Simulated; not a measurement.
Final energies of [HfCl2(OSiH3)]+ ([SiH3][O][Hf+]([Cl])[Cl]) in kcal/mol relative to the state "singlet", each level at its own relaxed geometry (unnamed code in def2-TZVP with def2 ECPs; open shells unrestricted; singlets unrestricted at PBE, unrestricted at r2SCAN, unrestricted at B3LYP (VWN5), unrestricted at PBE0). A star marks a level that ends at another structure (bonds, symmetry or shape) than PBE0. A few starts can't show that the lowest structure is among them.

The multiplicity alone is fixed; the levels may sit in different spatial states of the open shells.

The structure taken as zero, at PBE0/def2-TZVP with def2 ECPs:

```xyz
8

Hf     1.0843     0.0563     1.6885
Cl    -0.4330    -0.5831     3.2609
Cl     1.5534     2.2752     1.8899
O      0.3680    -0.2475     0.0168
Si    -0.4966    -0.3543    -1.4584
H     -0.5114     1.0125    -2.0146
H     -1.8391    -0.8521    -1.1010
H      0.2743    -1.3068    -2.2820
```
Charge +1, spin multiplicity 1.

| state | ends at PBE0 as | PBE | r2SCAN | B3LYP (VWN5) | PBE0 |
|---|---|---|---|---|---|
| singlet | centre pyramidal, angles summing to 328° (bonds: 2 Cl–Hf, 1 Hf–O, 3 H–Si, 1 O–Si) (Cs) | 0.0 | 0.0 | 0.0 | 0.0 |
| triplet | centre trigonal planar (bonds: 2 Cl–Hf, 1 Hf–O, 3 H–Si, 1 O–Si) (Cs) | 71.8* | 73.5* | 77.0 | 79.4 |

* triplet, PBE: centre trigonal planar (bonds: 2 Cl–Hf, 1 Hf–O, 3 H–Si, 1 O–Si) (Cs); against PBE0: Hf–O 1.98 against 2.07 Å; H–Si 1.48/1.53 against 1.48/1.62 Å; sorted bond angles differing by up to 20°, perhaps another electronic state.
* triplet, r2SCAN: centre trigonal planar (bonds: 2 Cl–Hf, 1 Hf–O, 3 H–Si, 1 O–Si) (Cs); against PBE0: H–Si 1.47/1.52 against 1.48/1.62 Å; Hf–O 1.99 against 2.07 Å; sorted bond angles differing by up to 20°, perhaps another electronic state.

Spin–orbit coupling is left out, which matters for heavy atoms.
